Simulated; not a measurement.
A set of 12 reactions (ligand exchange), with CCSD(T)/CBS values in kJ/mol:

```csv
reaction,ΔE
`COB(S)Br` + H₂S → `SB(S)Br` + CH₃OH,59.7
`O=[CH][AlH][F]` + NH₃ → `[NH2][AlH][CH]=O` + H–F,86.9
`[SiH3][SiH2][N]1[CH2][AlH]1` + `NC(N)=O` → `NC(=O)N[SiH3]` + `[SiH3][N]1[CH2][AlH]1`,-54.7
`F[SiH]([SiH3])P` + CH₃OH → `CO[SiH](F)[SiH3]` + PH₃,-88.2
`[OH][GeH2][GeH2][OH]` + `NCF` → `[OH][GeH2][NH]CF` + `[OH][GeH3]`,-2.5
`[OH][Ga]([F])[CH2][SiH3]` + H–F → `[OH][Ga]([F])[F]` + `C[SiH3]`,-54.2
`N=C=C[SiH2][GeH3]` + CH₃SH → `CS[SiH2][GeH3]` + `C=C=N`,-35.8
`B[SiH]([SiH3])Cl` + `CC(C)S` → `CC(C)S[SiH3]` + `B[SiH2]Cl`,-48.7
`O[Si](O)(F)N[SiH2]F` + NH₃ → `N[Si](O)(O)F` + `N[SiH2]F`,7.3
`C[NH][SnH2][OH]` + `NC=O` → `O=C[NH][SnH2][OH]` + CH₃NH₂,-35.8
`O[Si]([SiH3])(Cl)Cl` + `O[Si]1(O)CO1` → `O[Si]1(O[SiH3])CO1` + `O[SiH](Cl)Cl`,-104.3
`CBO[SiH](N)F` + H₂S → `N[SiH](F)S` + `CBO`,43.0
```

Program: an electronic-structure code. Geometries: PBE0-D4/def2-TZVP. ΔE: electronic, gas phase. CBS: MP2 limit from def2 TZ/QZ plus the TZ coupled-cluster correction, frozen cores. This one scheme is used for every species. Functionals use def2-TZVPP. B3LYP here is the variant with VWN-RPA as its local correlation; programs differ in this. def2 core potentials past Kr. For Br, Ga, Ge, Sn outer-core shells are correlated without core-valence functions, which leaves a few kJ/mol of doubt a bond. Scalar relativity is left out up to krypton. One conformer a species, not always the lowest.

Task: Give the mean, mean absolute and largest difference (level minus CCSD(T)/CBS, kJ/mol) for: PBE-D4, PBE0-D4, ωB97M-V, PBE0, B3LYP, MP2/def2-TZVPP, SCS-MP2/def2-TZVPP, CCSD/def2-TZVPP, CCSD(T)/def2-TZVPP, HF/def2-QZVPP, MP2/def2-QZVPP, SCS-MP2/def2-QZVPP, MP2/CBS(def2), CCSD/CBS(def2). (Estimate.)

Result: the program gave:
```tsv
level	mean	mean absolute	largest
PBE-D4	5.7	12.0	28.7
PBE0-D4	3.8	8.5	18.7
ωB97M-V	-1.2	2.9	-12.6
PBE0	3.3	9.3	17.2
B3LYP	0.7	6.7	-23.8
MP2/def2-TZVPP	-3.2	4.3	-9.7
SCS-MP2/def2-TZVPP	-4.0	6.7	-17.9
CCSD/def2-TZVPP	-1.0	4.3	-14.6
CCSD(T)/def2-TZVPP	-0.6	2.8	-11.5
HF/def2-QZVPP	-6.1	16.1	-42.1
MP2/def2-QZVPP	-3.0	3.8	-8.2
SCS-MP2/def2-QZVPP	-3.8	6.0	-13.3
MP2/CBS(def2)	-2.6	3.4	-9.0
CCSD/CBS(def2)	-0.3	2.0	-4.3
```

The largest T1 diagnostic in the set is 0.016, for `O=C[NH][SnH2][OH]` (customary mark 0.02).

CCSD(T)/CBS is a level of theory with its own doubt, and the functionals carry their triple-zeta basis error, so these figures describe this set and don't rank the functionals.

Wall times of runs on species here (2 to 15 atoms): PBE-D4/def2-TZVPP single point (44 runs), 0.2 to 7 s each on 2 to 4 threads, plus one NVIDIA H100 GPU for 4 of the runs; wB97M-V/def2-TZVPP single point (44 runs), 0.55 to 19 s each on 2 to 4 threads, plus one NVIDIA H100 GPU for 4 of the runs; MP2/def2-QZVPP single point (33 runs), 3.6 to 35 s each on 2 to 4 threads, plus one NVIDIA H100 GPU for 4 of the runs; PBE0-D4/def2-TZVP vibrational analysis (33 runs), 1.2 s to 3.4 min each on 2 to 4 threads. They ran on various AMD EPYC, Arm Neoverse and Intel Xeon processors (where recorded). Some hosts and some GPUs were shared with other jobs. The program was a development build.
